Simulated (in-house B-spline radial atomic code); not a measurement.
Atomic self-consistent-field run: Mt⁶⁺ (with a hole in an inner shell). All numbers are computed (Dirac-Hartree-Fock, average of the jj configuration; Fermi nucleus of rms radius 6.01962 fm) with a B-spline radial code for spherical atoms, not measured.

In the input, a minus or plus after the letter marks the j = l - 1/2 or j = l + 1/2 subshell.

Command:
```bash
python run_scf.py task.json out
```
Settings (nuclear radius in fm, mass in u):
```
Z                109
configuration    1s2 2s2 2p6 3s2 3p6 3d10 4s2 4p6 4d10 4f14 5s2 5p-1 5p+4 5d10 5f14 6s2 6p-2 6p+3 6d5
hamiltonian      dirac
method           hf
spin_polarised   False
nucleus          fermi
rms_radius       6.01962
atomic_mass      277.15353
speed_of_light   137.035999084
```

Output (hartree, bohr):
```
 radial grid: 68 intervals, B-splines of order 8, outer radius 28.6567 bohr

 iter        energy (Eh)    residual
    1      -43873.556483    3.65e+00
    2      -43889.762125    6.22e-01
    3      -43894.126969    1.26e-01
    4      -43894.352419    5.48e-02
    5      -43894.377447    1.24e-02
    6      -43894.379574    3.62e-03
    7      -43894.379738    5.90e-04
    8      -43894.379746    9.67e-05
    9      -43894.379746    2.62e-06
   10      -43894.379746    4.60e-07

 total energy                    -43894.37975
 kinetic                           60738.7845
 electron-nucleus                -119469.7854
 electron-electron                 14836.6211

 first-order corrections (not in the total)
   Gaunt                            79.5206
   retardation                      -8.1191
   frequency dependence             -2.2612
   self-energy                      74.9354
   Uehling                         -25.3329
   Wichmann-Kroll                    1.5750
   recoil                            0.0436

 orbital      occ     eigenvalue          <r>       <r^2>       <1/r>       <r^4>       r_max    small
 1s1/2      2.000     -6574.9246    0.0103421  0.00015509      173.58 7.43082e-08    0.005679  1.92e-01
 2s1/2      2.000     -1329.2925    0.0424371  0.00221278     46.0112 9.08871e-06     0.03649  4.70e-02
 2p1/2      2.000     -1290.7114    0.0332521  0.00144671     46.3729 4.84031e-06      0.0243  4.75e-02
 2p3/2      4.000      -948.8410    0.0460668   0.0025936     27.8158 1.33262e-05     0.03573  3.66e-02
 3s1/2      2.000      -359.6783     0.112003   0.0145459     16.2374 0.000325632      0.1046  1.65e-02
 3p1/2      2.000      -341.4791     0.103946   0.0127849     16.2246 0.000265796     0.09555  1.65e-02
 3p3/2      4.000      -258.7685     0.126696   0.0187288     11.3066 0.000551598      0.1177  1.33e-02
 3d3/2      4.000      -230.9145     0.108297   0.0137855     11.1855 0.000335683     0.08929  1.32e-02
 3d5/2      6.000      -216.3775      0.11459   0.0153068     10.4074 0.000405169     0.09481  1.25e-02
 4s1/2      2.000      -105.4545     0.240615   0.0655687     6.90931  0.00614339      0.2319  6.34e-03
 4p1/2      2.000       -96.6500     0.236799   0.0640667     6.81188  0.00600647      0.2266  6.25e-03
 4p3/2      4.000       -73.1596      0.27751   0.0875943     5.18422   0.0111053      0.2666  5.10e-03
 4d3/2      4.000       -59.5658      0.26939   0.0836173     5.00905   0.0106316      0.2529  4.85e-03
 4d5/2      6.000       -55.6530     0.280751   0.0905972     4.73034   0.0124269      0.2636  4.59e-03
 4f5/2      6.000       -37.8179     0.260523   0.0783352      4.5029   0.0103588      0.2167  4.22e-03
 4f7/2      8.000       -36.7004     0.265842   0.0814193     4.39911    0.011139      0.2212  4.11e-03
 5s1/2      2.000       -29.5226     0.481319    0.259152     3.15252   0.0932928      0.4648  2.31e-03
 5p1/2      1.000       -25.8355     0.492821    0.273328      3.0403    0.106401      0.4711  2.19e-03
 5p3/2      4.000       -19.1713     0.571672    0.366729     2.42713     0.18988      0.5459  1.74e-03
 5d3/2      4.000       -13.3286     0.609703    0.421102      2.2158    0.260869      0.5675  1.50e-03
 5d5/2      6.000       -12.4658     0.632656    0.453072     2.11391     0.30152      0.5889  1.42e-03
 5f5/2      6.000        -5.5765     0.743438    0.641071     1.73999    0.680037      0.6414  1.01e-03
 5f7/2      8.000        -5.4075     0.757183    0.664934     1.70412    0.732434      0.6527  9.75e-04
 6s1/2      2.000        -7.6942     0.990101     1.09246     1.40933     1.67185      0.9309  6.84e-04
 6p1/2      2.000        -6.2527      1.05405     1.24383     1.31955     2.20483       0.982  6.21e-04
 6p3/2      3.000        -4.8252      1.25103     1.74473     1.04917     4.30681       1.157  4.36e-04
 6d3/2      2.000        -3.0698      1.51548     2.57804    0.850736     9.74556       1.358  2.96e-04
 6d5/2      3.000        -2.9278      1.58775     2.82378    0.803022     11.6284       1.422  2.64e-04
```

Time taken, with all properties: 1 s on 1 thread of AMD EPYC 9R45 96-Core Processor (shared host).

For the Dirac Hamiltonian the kinetic term is c α·p + (β - 1)c².
